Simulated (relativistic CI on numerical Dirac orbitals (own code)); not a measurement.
# Cubic crystal-field splitting of Th³⁺ by operator equivalents

Problem. Th³⁺ (5f) sits in a cubic field with the Wybourne parameters B⁴₀ = 1220 and B⁶₀ = 1710 cm⁻¹. Find the levels of its ground J multiplet, neglecting the mixing with the other J.

Working.
1. One f electron has the ground level ²F5/2 with g_J = 6/7 and the Stevens factor β = 2/315. Rank 6 cannot act within J = 5/2.
2. Stevens form: B₄ = β B⁴₀/8 = 0.9683 cm⁻¹, in H = B₄(O₄⁰ + 5O₄⁴).
3. The eigenvalues of O₄⁰ + 5O₄⁴ for J = 5/2 are −240 (Γ7 doublet) and +120 (Γ8 quartet): E(Γ7) = -232.4, E(Γ8) = 116.2 cm⁻¹.
4. Order and energies above the lowest: Γ7 0.0, Γ8 348.6 cm⁻¹. A Γ7 ground doublet has the isotropic |g| = 1.429.

Check. Diagonalising spin-orbit coupling (free-ion gap 3835 cm⁻¹, from a Dirac-Coulomb-Breit calculation) and field together in all 14 states gives Γ7 0.0, Γ8 321.1 cm⁻¹, with |g| = 1.514. The other multiplet starts at 4010 cm⁻¹; the differences from the hand values come from J mixing and grow with the ratio of the field to that gap.
